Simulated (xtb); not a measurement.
BaF (SMILES [F][Ba+]), charge +1, singlet, geometry from GFN2-xTB (such geometries of metal compounds can be far from the true shape); GFN2-xTB in xtb.

This input is right and runs as meant.

Here is a job for xtb.
```
$ xtb mol.xyz --gfn 2 --chrg 1 --uhf 0 --json

# file mol.xyz
2

Ba    -0.00000000    -0.00000000    -0.32543584
F      0.00000000     0.00000000     2.02493413
```

It converges to -4.74391 Eh.

Edit:
```diff
-$ xtb mol.xyz --gfn 2 --chrg 1 --uhf 0 --json
+$ xtb mol.xyz --gfn 3 --chrg 1 --uhf 0 --json
```

Task: What happens when this is run?

Result: --gfn 3 names no method. The program accepts it and gives the same energy as the correct input, -4.74391 Eh, so here the slip does no harm.

Edit:
```diff
-$ xtb mol.xyz --gfn 2 --chrg 1 --uhf 0 --json
+$ xtb mol.xyz --gfn 2 --chrg 1 --uhf 1 --json
```

Task: What does the program do after this edit?

Result: --uhf was given the multiplicity, not the number of unpaired electrons. The program accepts it and gives the same energy as the correct input, -4.74391 Eh, so here the slip does no harm.

Edit:
```diff
-Ba    -0.00000000    -0.00000000    -0.32543584
+Bax   -0.00000000   -0.00000000   -0.32543584
```

Task: Predict the outcome of the edited job.

Result: The element symbol of atom 1 was typed as Bax. The program accepts it and gives the same energy as the correct input, -4.74391 Eh, so here the slip does no harm.

Edit:
```diff
-$ xtb mol.xyz --gfn 2 --chrg 1 --uhf 0 --json
+$ xtb mol.xyz --gfn 2 --chrg 1 --uhf 0 --iterations 3 --json
```

Task: What happens when this is run?

Result: --iterations 3 is too few SCF cycles. The run doesn't converge: `-1- scf: Self consistent charge iterator did not converge`.
